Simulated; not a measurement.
All-electron atom: Bk V in [Rn] 5f7.

Calculated with a radial shooting solver on a logarithmic mesh with Libxc functionals: Dirac Kohn-Sham, PBE, spin-unpolarised, spherical densities, point nucleus; open shells fill j = l - 1/2 first.

Energy parts (eV):
| part | energy |
|---|---|
| total | -876921.80 |
| kinetic | 1112226.37 |
| electron-nucleus | -2294999.29 |
| Hartree | 320209.53 |
| exchange-correlation | -14358.40 |

Orbitals (lengths in bohr, moments of r in powers of bohr):
1s1/2: occ. 2; eigenvalue (eV) -132055.2; <r^2> 0.0002239
2s1/2: occ. 2; eigenvalue (eV) -25205.38; <r^2> 0.003271
2p1/2: occ. 2; eigenvalue (eV) -24334.71; <r^2> 0.002228
2p3/2: occ. 4; eigenvalue (eV) -19332.26; <r^2> 0.003388
3s1/2: occ. 2; eigenvalue (eV) -6502.330; <r^2> 0.02122
3p1/2: occ. 2; eigenvalue (eV) -6108.824; <r^2> 0.01897
3p3/2: occ. 4; eigenvalue (eV) -4939.999; <r^2> 0.02503
3d3/2: occ. 4; eigenvalue (eV) -4334.833; <r^2> 0.01865
3d5/2: occ. 6; eigenvalue (eV) -4105.544; <r^2> 0.02025
4s1/2: occ. 2; eigenvalue (eV) -1740.398; <r^2> 0.09729
4p1/2: occ. 2; eigenvalue (eV) -1560.797; <r^2> 0.09648
4p3/2: occ. 4; eigenvalue (eV) -1247.935; <r^2> 0.1228
4d3/2: occ. 4; eigenvalue (eV) -967.7019; <r^2> 0.1205
4d5/2: occ. 6; eigenvalue (eV) -911.3643; <r^2> 0.1286
4f5/2: occ. 6; eigenvalue (eV) -542.3275; <r^2> 0.1185
4f7/2: occ. 8; eigenvalue (eV) -526.9982; <r^2> 0.1224
5s1/2: occ. 2; eigenvalue (eV) -429.8342; <r^2> 0.4041
5p1/2: occ. 2; eigenvalue (eV) -357.4507; <r^2> 0.4338
5p3/2: occ. 4; eigenvalue (eV) -278.6266; <r^2> 0.5517
5d3/2: occ. 4; eigenvalue (eV) -173.4228; <r^2> 0.6747
5d5/2: occ. 6; eigenvalue (eV) -161.6334; <r^2> 0.7230
5f5/2: occ. 6; eigenvalue (eV) -47.8158; <r^2> 1.455
5f7/2: occ. 1; eigenvalue (eV) -46.1405; <r^2> 1.526
6s1/2: occ. 2; eigenvalue (eV) -96.8101; <r^2> 1.879
6p1/2: occ. 2; eigenvalue (eV) -74.6942; <r^2> 2.279
6p3/2: occ. 4; eigenvalue (eV) -60.7852; <r^2> 3.002

The highest occupied level is 5f7/2 at -46.140 eV. The density falls to 0.001 e/bohr^3 at r = 3.27 bohr. Summed over all electrons, <r^2> = 45.72 bohr^2, which gives a Langevin (diamagnetic) susceptibility term of -36.2 x 10^-6 cm^3/mol. For comparison, the ionisation energy in NIST's Atomic Spectra Database is 56 eV (theoretical). In exact Kohn-Sham theory the highest level is minus the ionisation energy, but local and semilocal functionals leave it too shallow, through self-interaction and a potential that decays too fast; potentials with the right tail come closer.

Beside tabulated values, note that spin-unpolarised runs miss the spin-polarisation part of the exchange energy of open shells.

Run time: the run behind this needed 0.23 s of wall time on one thread (processor not recorded).
